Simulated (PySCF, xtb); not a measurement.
In(H)2(NCO) (CH2InNO), SMILES O=C=[N][InH2].

Harmonic wavenumbers (cm⁻¹) from GFN2-xTB (xtb) at its own minimum, in rising order: 28, 59, 320, 363, 410, 509, 518, 575, 1439, 1564, 1642, 2477.

Question: What does B3LYP-D3(BJ)/def2-SVP (PySCF 2.14.0) give at its own minimum? (An estimate is asked for; the answer gives what the named calculation found.)

Answer: 14, 62, 354, 443, 545, 586, 607, 624, 1452, 1828, 1839, 2394. Paired by order, the mean absolute difference is 87 cm⁻¹ and the zero-point energies are 14.2 and 15.4 kcal/mol.
